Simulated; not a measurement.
The numbers below are computed, except where a source is named.
Kr3+, configuration [Ar] 3d10 4s2 4p3.

Level of theory: Dirac Kohn-Sham, PBE, spin-unpolarised, spherical densities, point nucleus; open shells are shared between the two j in proportion to 2j + 1 (a radial shooting solver on a logarithmic mesh with Libxc functionals).

Energy parts (hartree):
total: -2787.66602
kinetic: 2862.89723
electron-nucleus: -6687.77322
Hartree: 1132.57056
exchange-correlation: -95.36059

Orbitals (lengths in bohr, moments of r in powers of bohr; <r^-3> diverges for s and p1/2):
| orbital | occ. | eigenvalue (hartree) | <r^-3> | small-component weight |
|---|---|---|---|---|
| 1s1/2 | 2 | -521.6525 | - | 1.71e-02 |
| 2s1/2 | 2 | -69.98573 | - | 3.39e-03 |
| 2p1/2 | 2 | -63.39153 | - | 3.39e-03 |
| 2p3/2 | 4 | -61.41288 | 1428 | 3.30e-03 |
| 3s1/2 | 2 | -11.18216 | - | 8.31e-04 |
| 3p1/2 | 2 | -8.85270 | - | 7.79e-04 |
| 3p3/2 | 4 | -8.56127 | 212.4 | 7.57e-04 |
| 3d3/2 | 4 | -4.50126 | 27.72 | 6.39e-04 |
| 3d5/2 | 6 | -4.45315 | 26.76 | 6.32e-04 |
| 4s1/2 | 2 | -2.17152 | - | 1.53e-04 |
| 4p1/2 | 1 | -1.61403 | - | 1.23e-04 |
| 4p3/2 | 2 | -1.58122 | 24.08 | 1.20e-04 |

The highest occupied level is 4p3/2 at -43.027 eV. For comparison, the ionisation energy in NIST's Atomic Spectra Database is 50.9 eV (measured). In exact Kohn-Sham theory the highest level is minus the ionisation energy, but local and semilocal functionals leave it too shallow, through self-interaction and a potential that decays too fast; potentials with the right tail come closer.

Beside tabulated values, note that spin-unpolarised runs miss the spin-polarisation part of the exchange energy of open shells.

The run behind this needed 0.11 s of wall time on one thread (processor not recorded).
